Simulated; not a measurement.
Results of a calculation; reference values are marked as such.
Problem. Cf, 98 electrons, occupied as [Rn] 5f9.5 7s2 7p0.5 (fractional occupations, a model configuration). Code: a radial shooting solver on a logarithmic mesh with Libxc functionals. Model: Dirac Kohn-Sham, PBE, spin-unpolarised, spherical densities, finite nucleus; open shells fill j = l - 1/2 first; Fermi nuclear charge, rms radius 5.84 fm (estimated from 0.836 A^(1/3) + 0.57 fm). Some entries of the table are withheld. Estimate them.

| orbital | occ. | eigenvalue (eV) | r(max) (bohr) | <1/r> (bohr^-1) |
|---|---|---|---|---|
| 1s1/2 | 2 | -135109.7 | 0.007213 | 137.7 |
| 2s1/2 | 2 | -25861.42 | 0.04398 | 35.37 |
| 2p1/2 | 2 | -25028.21 | 0.03075 | 35.41 |
| 2p3/2 | 4 | -19762.44 | 0.04050 | 24.53 |
| 3s1/2 | 2 | -6659.692 | (1) | 12.77 |
| 3p1/2 | 2 | -6271.074 | 0.1148 | (2) |
| 3p3/2 | 4 | -5037.794 | 0.1340 | (3) |
| 3d3/2 | 4 | -4422.585 | 0.1025 | 9.713 |
| 3d5/2 | 6 | -4181.967 | 0.1075 | 9.171 |
| 4s1/2 | 2 | -1759.125 | 0.2764 | 5.481 |
| 4p1/2 | 2 | -1578.872 | 0.2716 | 5.376 |
| 4p3/2 | 4 | -1247.207 | 0.3081 | 4.387 |
| 4d3/2 | 4 | -961.1667 | 0.2949 | 4.213 |
| 4d5/2 | 6 | -901.6313 | 0.3050 | 4.022 |
| 4f5/2 | 6 | -524.8159 | 0.2556 | 3.778 |
| 4f7/2 | 8 | -508.5004 | 0.2600 | 3.706 |
| 5s1/2 | 2 | -402.4592 | 0.5649 | 2.477 |
| 5p1/2 | 2 | (4) | 0.5772 | 2.367 |
| 5p3/2 | 4 | (5) | 0.6504 | 1.990 |
| 5d3/2 | 4 | (6) | (7) | 1.771 |
| 5d5/2 | 6 | (8) | (9) | 1.695 |
| 6s1/2 | 2 | -58.5585 | 1.188 | 1.034 |
| 6p1/2 | 2 | -36.7582 | 1.288 | 0.9165 |
| 6p3/2 | 4 | -23.5584 | 1.499 | 0.7508 |
| 5f5/2 | 6 | -7.7660 | 0.8615 | 1.167 |
| 5f7/2 | 3.5 | -6.1088 | 0.8796 | 1.129 |
| 7s1/2 | 2 | (10) | 3.183 | 0.3337 |
| 7p1/2 | 0.5 | -1.8588 | 4.113 | 0.2462 |
| 7p3/2 | 0 | -1.1559 | 4.959 | 0.2010 |

Solution. 
(1) 3s1/2 r(max) (bohr): 0.1246
(2) 3p1/2 <1/r> (bohr^-1): 12.70
(3) 3p3/2 <1/r> (bohr^-1): 9.809
(4) 5p1/2 eigenvalue (eV): -328.8649
(5) 5p3/2 eigenvalue (eV): -244.6273
(6) 5d3/2 eigenvalue (eV): -136.5643
(7) 5d3/2 r(max) (bohr): 0.6914
(8) 5d5/2 eigenvalue (eV): -124.0336
(9) 5d5/2 r(max) (bohr): 0.7146
(10) 7s1/2 eigenvalue (eV): -4.8566

Time and hardware: the run behind this took 0.24 s of wall time on one thread (processor not recorded).
